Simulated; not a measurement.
`CC[SiH]F`• → `[CH2]C[SiH2]F`•  (isomerisation)

Gas-phase electronic energies from the program, PBE0-D4/def2-TZVP geometries. CCSD(T)/CBS is the MP2 limit (def2-TZVPP, def2-QZVPP) plus CCSD(T) − MP2 in def2-TZVPP, frozen cores. DFT in def2-TZVPP. HSE06 is defined as in plane-wave codes. No spin–orbit coupling; open shells (•) take unrestricted orbitals. One conformer a species, not always the lowest.

```csv
level,ΔE (kJ/mol)
r2SCAN-D4,25.4
HSE06-D4,34.1
ωB97X-V,26.7
ωB97M-V,24.9
PBE-QIDH,31.1
r2SCAN,25.2
CCSD/def2-SVP,31.1
MP2/def2-TZVPP,37.0
```

Question: What does CCSD(T)/CBS give? (Best estimate.)

Answer: Computed: +27.0 kJ/mol. The listed levels differ from it by -1.6, 7.1, -0.3, -2.1, 4.1, -1.8, 4.1, 10.0 kJ/mol.

Largest T1 diagnostic among the species: 0.013.

At CCSD(T), def2-SVP lies +6.5 kJ/mol from the extrapolated value and def2-TZVPP +0.4 kJ/mol. Leaving LDA and LC-ωPBE aside and taking each functional with its dispersion term where it has one, the values, not all of them listed here, spread over 18.5 kJ/mol, from BHLYP-D4 to revPBE-D4. LDA lies +7.7 kJ/mol from PBE without D4.

CCSD(T)/CBS has its own doubt, a few kJ/mol and more with outer-core shells, so smaller differences from it don't rank the levels.

Wall-clock times of runs on species here (10 atoms): revPBE-D4/def2-TZVPP single point (2 runs), 2.4 to 4.1 s each; CCSD(T)/def2-TZVPP single point (2 runs), 3.9 to 7 min each. They ran on 4 threads of Arm Neoverse N1 or Arm Neoverse V2. The hosts were shared with other jobs. The program was a development build.
